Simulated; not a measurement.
The structure below was handed to an optimiser as a first guess. H8Si4 (intended: SMILES [SiH2]1[SiH2][SiH2][SiH2]1), bond Si4-H11 stretched by 1.4 A.

```xyz
12

Si     0.4285     0.2440     1.5045
Si     1.5040     0.5010    -0.4354
Si    -0.3643    -0.0226    -1.5406
Si    -1.4397    -0.2796     0.3993
H      0.9494    -0.8915     2.2795
H      0.3004     1.5116     2.2381
H      2.5577    -0.5072    -0.6215
H      1.9088     1.8959    -0.6629
H     -0.2362    -1.2902    -2.2742
H     -0.8851     1.1129    -2.3156
H     -2.2300    -3.0028     0.8434
H     -2.4935     0.7286     0.5854
```
Charge 0, spin multiplicity 1.

Task: Does this structure survive relaxation with PBE0-D3(BJ)/def2-TZVP, restricted, and what comes out?

Result: After 18 energy evaluations the energy has fallen by 95.4 kcal/mol and the intended bonds are there. Against the start: Newly counted as bonds: Si4–H11 (2.87 → 1.49 Å). The end point (D2d): minimum.

Final geometry:
Bond lengths (Å): Si1–Si2 2.351, Si1–Si4 2.351, Si1–H5 1.487, Si1–H6 1.490, Si2–Si3 2.351, Si2–H7 1.490, Si2–H8 1.487, Si3–Si4 2.351, Si3–H9 1.487, Si3–H10 1.490, Si4–H11 1.490, Si4–H12 1.487; angles (°): Si2–Si1–Si4 86.6, Si2–Si1–H5 120.1, Si2–Si1–H6 109.3, Si4–Si1–H5 120.1, Si4–Si1–H6 109.3, H5–Si1–H6 109.3, Si1–Si2–Si3 86.6, Si1–Si2–H7 109.3, Si1–Si2–H8 120.1, Si3–Si2–H7 109.3, Si3–Si2–H8 120.1, H7–Si2–H8 109.3, Si2–Si3–Si4 86.6, Si2–Si3–H9 120.1, Si2–Si3–H10 109.3, Si4–Si3–H9 120.1, Si4–Si3–H10 109.3, H9–Si3–H10 109.3, Si1–Si4–Si3 86.6, Si1–Si4–H11 109.3, Si1–Si4–H12 120.1, Si3–Si4–H11 109.3, Si3–Si4–H12 120.1, H11–Si4–H12 109.3.

Bonds are judged by distance (1.2 times the sum of covalent radii, 1.32 for bridging hydrogen, 1.5 where pieces are held stiffly; atoms across a flat four-ring of two O, N, S or halogen bridges, and doubly bridged s-block atoms, are not joined).
